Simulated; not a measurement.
Name a neutral molecule of B, C, Si and H with LUMO energy (PBE0/def2-TZVPP) between -1.25 and -0.95 eV and LUMO energy (PBE/def2-TZVPP) between -2.25 and -1.95 eV (PBE0-D4/def2-TZVP geometry).

`BC(B)[SiH3]` (-1.25 eV, -2.22 eV); `CB1C[SiH2]1` (-1.23 eV, -2.16 eV); `BCC[SiH3]` (-1.10 eV, -2.09 eV); `BC[SiH2]CC` (-1.23 eV, -2.20 eV); `C[SiH2]B(C)C` (-1.16 eV, -2.13 eV). Other molecules can fit too; these were computed, each in one conformer that needn't be the lowest.

Wall times of runs on species here: PBE0-D4/def2-TZVP vibrational analysis (2 runs), 84 s to 2.9 min each. They ran on 2 threads of AMD EPYC 9R45 or Arm Neoverse V2. Shared hosts; development build.
